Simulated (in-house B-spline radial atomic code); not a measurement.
Inner levels of moscovium as electrons are removed. A shift is the extra binding of the orbital against the neutral atom ([Rn] 5f14 6d10 7s2 7p3). The density at the nucleus is averaged over the nuclear charge. Computed with an all-electron radial atomic-structure program (B-spline basis): Dirac-Hartree-Fock, average of the configuration, finite nuclei.

For ions that NIST doesn't list, the configuration is carried over from the isoelectronic series.

| ion | configuration | shift of 2p3/2 (eV) | shift of 5s1/2 (eV) | shift of 5p1/2 (eV) | radius of 2p3/2 (bohr) | radius of 5s1/2 (bohr) | radius of 5p1/2 (bohr) | Σ<r²> (bohr²) | change of density at nucleus (bohr⁻³) |
| --- | --- | --- | --- | --- | --- | --- | --- | --- | --- |
| Mc43+ | [Xe] 4f14 5d4 | 1549.85 | 1360.81 | 1353.29 | 0.043255 | 0.41206 | 0.41409 | 5.2804 | -10662.1 |
| Mc44+ | [Xe] 4f14 5d3 | 1613.8 | 1409.86 | 1401.63 | 0.043253 | 0.41083 | 0.41269 | 4.976 | -7752.8 |
| Mc45+ | [Xe] 4f14 5d2 | ? | ? | ? | ? | ? | ? | ? | ? |
| Mc46+ | [Xe] 4f14 5d1 | 1743.89 | 1509.05 | 1499.41 | 0.043249 | 0.40837 | 0.4099 | 4.3853 | -1759.8 |
| Mc47+ | [Xe] 4f14 | 1810.05 | 1559.18 | 1548.84 | 0.043247 | 0.40714 | 0.40851 | 4.0985 | 1325.8 |
| Mc48+ | [Kr] 4d10 4f14 5s2 5p5 | 1880.99 | 1608.59 | 1601.33 | 0.043245 | 0.40571 | 0.40687 | 3.8519 | -1285.1 |
| Mc49+ | [Kr] 4d10 4f14 5s2 5p4 | ? | ? | ? | ? | ? | ? | ? | ? |
| Mc50+ | [Kr] 4d10 4f14 5s2 5p3 | 2024.82 | 1708.29 | 1707.29 | 0.04324 | 0.40286 | 0.40393 | 3.3706 | -6724 |

Question: Fill in the row of Mc45+.

Answer: shift of 2p3/2 (eV): 1678.48; shift of 5s1/2 (eV): 1459.27; shift of 5p1/2 (eV): 1450.34; radius of 2p3/2 (bohr): 0.043251; radius of 5s1/2 (bohr): 0.4096; radius of 5p1/2 (bohr): 0.41129; Σ<r²> (bohr²): 4.6777; change of density at nucleus (bohr⁻³): -4785.4.

Question: Fill in the row of Mc49+.

Answer: shift of 2p3/2 (eV): 1952.58; shift of 5s1/2 (eV): 1658.3; shift of 5p1/2 (eV): 1654.14; radius of 2p3/2 (bohr): 0.043242; radius of 5s1/2 (bohr): 0.40428; radius of 5p1/2 (bohr): 0.40539; Σ<r²> (bohr²): 3.6093; change of density at nucleus (bohr⁻³): -3969.3.

Time and hardware: 9 timed runs behind this needed 0.7 to 2.9 s of wall time each (median 1 s), on one thread (processor not recorded).
